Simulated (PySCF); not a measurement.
O2Se, charge -1, doublet, geometry from GFN2-xTB (a state made from the parent by changing its charge; the spin is typed, not shown lowest); PySCF with B3LYP/6-31G*, IEF-PCM(acetonitrile).

Input for PySCF:
```python
from pyscf import gto, scf, dft, solvent

mol = gto.M(
    atom='''
O    -1.285167   -0.747164    0.059776
Se   -0.019716    0.311991   -0.029700
O     1.368962   -0.578800    0.066451
''',
    basis='6-31g*',
    charge=-1,
    spin=1,
    verbose=4,
)

mf = dft.UKS(mol)
mf.xc = 'b3lyp'
mf = mf.PCM()
mf.with_solvent.method = 'IEF-PCM'
mf.with_solvent.eps = 35.688
mf.with_solvent.r_probe = 0.5
mf.kernel()
mf.analyze()
```

Problem. Write the output that PySCF gives for this input, abridged.

Solution. 
```
PySCF version 2.14.0

[INPUT] verbose = 4
[INPUT] num. atoms = 3
[INPUT] num. electrons = 51
[INPUT] charge = -1
[INPUT] spin (= nelec alpha-beta = 2S) = 1
[INPUT] symmetry False subgroup None
[INPUT] Mole.unit = angstrom
[INPUT] Symbol           X                Y                Z      unit          X                Y                Z       unit  Magmom
[...]
nuclear repulsion = 186.925245894853
number of shells = 24
number of NR pGTOs = 149
number of NR cGTOs = 60
basis = 6-31g*
ecp = {}

******** <class 'pyscf.solvent._attach_solvent.PCMUKS'> ********
method = PCMUKS
initial guess = minao
damping factor = 0
level_shift factor = 0
DIIS = <class 'pyscf.scf.diis.CDIIS'>
diis_start_cycle = 1
diis_space = 8
diis_damp = 0
SCF conv_tol = 1e-09
SCF conv_tol_grad = None
SCF max_cycles = 50
direct_scf = True
direct_scf_tol = 1e-13
number electrons alpha = 26  beta = 25
XC library pyscf.dft.libxc version 7.1.2
    S. Lehtola, C. Steigemann, M. J. T. Oliveira, and M. A. L. Marques,  SoftwareX 7, 1–5 (2018)
XC functionals = b3lyp
    P. J. Stephens, F. J. Devlin, C. F. Chabalowski, and M. J. Frisch,  J. Phys. Chem. 98, 11623 (1994)
radial grids:
    Treutler-Ahlrichs [JCP 102, 346 (1995); DOI:10.1063/1.469408] (M4) radial grids

becke partition: Becke, JCP 88, 2547 (1988); DOI:10.1063/1.454033
pruning grids: <function nwchem_prune>
grids dens level: 3
symmetrized grids: False
atomic radii adjust function: <function treutler_atomic_radii_adjust>
small_rho_cutoff = 0
******** <class 'pyscf.solvent.pcm.PCM'> (In testing) ********

WARN: PCM is an experimental feature. It is still in testing.
Features and APIs may be changed in the future.

lebedev_order = 29 (302 grids per sphere)
eps = 35.688
frozen = False
Set gradient conv threshold to 3.16228e-05
tot grids = 48592
PCM E_diel = -0.000101242034350805
Solvent Energy = -0.000101242034350805
init E= -2551.09124655838

PCM E_diel = -0.103182503679764
Solvent Energy = -0.103182503679764
cycle= 1 E= -2551.45062489913  delta_E= -0.359  |g|= 0.904  |ddm|= 1.79
PCM E_diel = -0.110260125620027
Solvent Energy = -0.110260125620027
cycle= 2 E= -2550.40300984884  delta_E= 1.05  |g|= 1.79  |ddm|= 2.26
PCM E_diel = -0.0875490017523406
Solvent Energy = -0.0875490017523406
cycle= 3 E= -2551.77114913748  delta_E= -1.37  |g|= 0.076  |ddm|= 1.74
PCM E_diel = -0.085642077126573
Solvent Energy = -0.085642077126573
cycle= 4 E= -2551.77406646302  delta_E= -0.00292  |g|= 0.0479  |ddm|= 0.176
PCM E_diel = -0.0857679821532124
[...]
converged SCF energy = -2551.77489814532  <S^2> = 0.75279021  2S+1 = 2.0027883
Total Energy =                       -2551.774898145320094
[...]
spin_pop of  0 O 3dyz     -0.00013
spin_pop of  0 O 3dz^2    -0.00002
spin_pop of  0 O 3dxz     -0.00007
spin_pop of  0 O 3dx2-y2   -0.00004
spin_pop of  1 Se 1s        0.00000
spin_pop of  1 Se 2s        0.00000
spin_pop of  1 Se 3s       -0.00000
spin_pop of  1 Se 4s        0.00612
spin_pop of  1 Se 5s       -0.00027
spin_pop of  1 Se 2px      -0.00000
spin_pop of  1 Se 2py      -0.00000
spin_pop of  1 Se 2pz       0.00000
spin_pop of  1 Se 3px      -0.00000
spin_pop of  1 Se 3py      -0.00000
spin_pop of  1 Se 3pz       0.00003
spin_pop of  1 Se 4px      -0.00332
spin_pop of  1 Se 4py      -0.00860
spin_pop of  1 Se 4pz       0.45552
spin_pop of  1 Se 5px      -0.00083
spin_pop of  1 Se 5py       0.00014
spin_pop of  1 Se 5pz       0.00080
spin_pop of  1 Se 3dxy     -0.00001
spin_pop of  1 Se 3dyz     -0.00002
spin_pop of  1 Se 3dz^2    -0.00004
spin_pop of  1 Se 3dxz     -0.00002
spin_pop of  1 Se 3dx2-y2   -0.00000
spin_pop of  1 Se 4dxy     -0.00036
spin_pop of  1 Se 4dyz      0.00507
spin_pop of  1 Se 4dz^2     0.00112
spin_pop of  1 Se 4dxz     -0.00320
spin_pop of  1 Se 4dx2-y2   -0.00055
spin_pop of  1 Se 5dxy     -0.00004
spin_pop of  1 Se 5dyz      0.00027
spin_pop of  1 Se 5dz^2     0.00007
spin_pop of  1 Se 5dxz     -0.00017
spin_pop of  1 Se 5dx2-y2   -0.00003
spin_pop of  2 O 1s       -0.00000
spin_pop of  2 O 2s        0.00343
spin_pop of  2 O 3s       -0.00020
spin_pop of  2 O 2px       0.00098
spin_pop of  2 O 2py       0.00423
spin_pop of  2 O 2pz       0.26577
spin_pop of  2 O 3px      -0.00017
spin_pop of  2 O 3py      -0.00029
spin_pop of  2 O 3pz       0.00072
spin_pop of  2 O 3dxy     -0.00004
spin_pop of  2 O 3dyz     -0.00010
spin_pop of  2 O 3dz^2    -0.00002
spin_pop of  2 O 3dxz     -0.00010
spin_pop of  2 O 3dx2-y2   -0.00004
 ** Mulliken Spin Density (per atom)  **
spin density of  0 O =      0.27414
spin density of  1 Se =      0.45169
spin density of  2 O =      0.27418
 ** Mulliken pop alpha/beta on meta-lowdin orthogonal AOs **
 ** Mulliken pop       alpha | beta **
In total            26.00000 | 25.00000
 ** Mulliken atomic charges   ( Nelec_alpha | Nelec_beta ) **
charge of  0O =     -0.86515  (     4.56965      4.29551 )
charge of  1Se =      0.73025  (    16.86072     16.40903 )
charge of  2O =     -0.86509  (     4.56964      4.29546 )

WARN: System has nonzero charge -1; the dipole moment is origin-dependent.
Location of origin: [0. 0. 0.]

Dipole moment(X, Y, Z, Debye): -0.21891,  3.47411, -0.33058
```
